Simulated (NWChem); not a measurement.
```csv
,SMILES,formula,geometry optimised at
A,C[C@@H](O)[SiH3],C2H8OSi,PBE0/def2-SVP
B,F[Si]S,"SiHSF, singlet",PBE-D3(BJ)/def2-SVP
C,[O]=[Mo](=[O])([SH])[SH],MoH2S2O2,PBE0/def2-SVP
D,ClI,ICl,PBE-D3(BJ)/def2-SVP
```

Task: Rank by dipole moment, lowest first, as NWChem gives it at PW6B95/def2-SVP; def2 core potentials past Kr. Flexible species stand in one conformer each, which need not be the lowest.

Result: A (1.18 D), D (1.46 D), B (1.91 D), C (2.39 D)
